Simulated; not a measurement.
Charge is removed step by step from the 4p down level of Lr46+, starting from [Ar] 3d10 4s2 4p(up 3, down 3) 4d10 4f11. Code: a radial shooting solver on a logarithmic mesh with Libxc functionals. Model: scalar-relativistic Kohn-Sham, LDA (Slater exchange, Perdew-Wang correlation), spin-polarised, spherical densities, point nucleus; open shells are filled with parallel spins first (spin-orbit coupling, left out, can overturn this in heavy ions). At the starting occupation the eigenvalue is -3295.0 eV. Estimate the energy to remove one whole electron from this level, the eigenvalue at the end, and how far E(n) bends from a straight line.

Answer. Delta-SCF 3329.6 eV; final eigenvalue -3372.2 eV; the deviation from the straight line is -9.644 eV at 0.5 electron removed, the largest on the grid computed. Slater's transition state (half an electron removed) gives 3333.5 eV. Integrating minus the eigenvalue over the occupation (Janak's theorem) gives 3333.6 eV. In this scalar-relativistic scheme the density is built from large components alone, so the theorem holds only approximately. The mean slope of the eigenvalue, de/dn, is 77.1 eV per electron.

Cost: 11 timed runs behind this took 0.25 s of wall time each, on one thread (processor not recorded).
